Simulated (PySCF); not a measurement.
HKO (SMILES [OH][K]), singlet, at a GFN2-xTB geometry (such geometries of metal compounds can be far from the true shape).

PySCF was given this input:
```python
from pyscf import gto, scf, dft

mol = gto.M(
    atom='''
K    -0.515992   -0.253325   -0.435053
O     1.047786    0.444316    0.880931
H     1.421565    1.258641    1.218564
''',
    basis='def2-tzvpp',
    charge=0,
    spin=0,
    verbose=4,
)

mf = dft.RKS(mol)
mf.xc = 'r2scan'
mf = mf.density_fit(auxbasis='def2-universal-jkfit')
mf.kernel()
```

Question: Predict the HOMO energy from DF-R2SCAN/def2-TZVPP run with PySCF.

Answer: -3.61 eV

Question: What number of basis functions does DF-R2SCAN/def2-TZVPP give?

Answer: 78

Question: Predict the nuclear repulsion energy from DF-R2SCAN/def2-TZVPP.

Answer: 45.0606 Eh

Question: Predict the Mulliken (on the basis functions themselves) charges in atom order from DF-R2SCAN/def2-TZVPP.

Answer: K1 0.69, O2 -0.85, H3 0.16

Question: What is the computed HOMO-LUMO gap (DF-R2SCAN/def2-TZVPP)?

Answer: 2.91 eV
